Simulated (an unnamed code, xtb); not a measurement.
# Two isomers of C2H10NPSi

We compare a, `C[Si](C)(N)P`, a singlet, with b, `CC[Si@H](N)P`, a singlet. Both are isolated molecules in the gas phase, relaxed with PBE-D3(BJ)/def2-SVP; the shapes shown needn't be the lowest conformers.

a (Å):

```yaml
atoms:
  - { symbol: C, position_ang: [-2.4603, 0.8962, 0.1043] }
  - { symbol: C, position_ang: [-0.5228, 0.8684, -2.3018] }
  - { symbol: N, position_ang: [-0.4501, -1.2268, -0.0413] }
  - { symbol: P, position_ang: [0.7948, 1.6205, 0.8109] }
  - { symbol: Si, position_ang: [-0.7151, 0.4557, -0.4597] }
  - { symbol: H, position_ang: [-3.2183, 0.3208, -0.4682] }
  - { symbol: H, position_ang: [-2.6693, 1.9733, -0.0567] }
  - { symbol: H, position_ang: [-2.5937, 0.6732, 1.1815] }
  - { symbol: H, position_ang: [0.4968, 0.6248, -2.6647] }
  - { symbol: H, position_ang: [-1.2495, 0.2884, -2.9098] }
  - { symbol: H, position_ang: [-0.7005, 1.9472, -2.4924] }
  - { symbol: H, position_ang: [0.4474, -1.6560, -0.2823] }
  - { symbol: H, position_ang: [-1.2088, -1.8866, -0.2367] }
  - { symbol: H, position_ang: [1.9175, 1.0141, 0.1339] }
  - { symbol: H, position_ang: [0.8066, 2.7552, -0.0820] }
```

b (Å):

```xyz
15

C    -2.4535    1.2015    0.1156
C    -1.8075    1.0689   -1.2705
N    -0.3289   -1.4068   -0.5532
P     1.3036    1.5330   -0.0625
Si   -0.1327    0.1858   -1.2581
H    -2.6532    0.2053    0.5630
H    -3.4241    1.7373    0.0713
H    -1.8007    1.7566    0.8213
H    -1.6646    2.0694   -1.7352
H    -2.4697    0.4994   -1.9586
H     0.3688   -0.0464   -2.6598
H     0.4089   -2.0917   -0.7403
H    -0.5876   -1.4581    0.4370
H     2.4785    0.8455   -0.5361
H     1.3748    2.5256   -1.1072
```

Runs give these differences E(b) − E(a): GFN2-xTB −5.2 kcal/mol; HF/STO-3G +12.8 kcal/mol (at GFN2-xTB geometries); r2SCAN-D4/def2-SVP +12.3 kcal/mol (at GFN2-xTB geometries).

Question: Estimate E(b) − E(a) at the level CCSD(T)/def2-SVP + ΔMP2/def2-TZVPP.

Answer: Calculated at CCSD(T)/def2-SVP + ΔMP2/def2-TZVPP: E(b) − E(a) = +12.4 kcal/mol, so structure a lies lower.

The same difference at several levels:

```
                             level             geometry  E(b) − E(a) (kcal/mol)  departure from the last row (kcal/mol)  job, with rough time for the two
                          GFN2-xTB             GFN2-xTB                      −5.2                                   −17.6                      optimisation
                         HF/STO-3G             GFN2-xTB                     +12.8                                    +0.4               single point, 0.9 s
                r2SCAN-D4/def2-SVP             GFN2-xTB                     +12.3                                    −0.1               single point, 5.2 s
               PBE-D3(BJ)/def2-SVP  PBE-D3(BJ)/def2-SVP                     +10.5                                    −1.9                optimisation, 77 s
                       HF/def2-SVP  PBE-D3(BJ)/def2-SVP                     +10.3                                    −2.1           part of the CCSD(T) run
                      MP2/def2-SVP  PBE-D3(BJ)/def2-SVP                     +10.5                                    −1.8           part of the CCSD(T) run
                  CCSD(T)/def2-SVP  PBE-D3(BJ)/def2-SVP                      +9.7                                    −2.7                      single point
CCSD(T)/def2-SVP + ΔMP2/def2-TZVPP  PBE-D3(BJ)/def2-SVP                     +12.4                                                        single point, 66 s
```

As drawn, b has 1 C–C, 1 Si–H in place of 1 C–Si, 1 C–H.

GFN2-xTB puts the two in the other order. The largest departure from CCSD(T)/def2-SVP + ΔMP2/def2-TZVPP is that of GFN2-xTB, 17.6 kcal/mol. The last row adds to CCSD(T) the change of the MP2 difference between the two basis sets, here +2.7 kcal/mol.

With thermal terms from frequencies at re-optimised GFN2-xTB minima (ideal gas, soft modes damped towards free rotors, one conformer each, 298.15 K, 1 atm): the zero-point term adds −0.2 kcal/mol; ΔH is +11.7 and ΔG +12.7 kcal/mol.

The correlated steps freeze 13 core orbitals. Mirror images aren't counted in ΔG. Programs: unnamed code, xtb 6.7.1; the last row on 2 threads of Intel(R) Xeon(R) Processor @ 2.70GHz on a shared host.
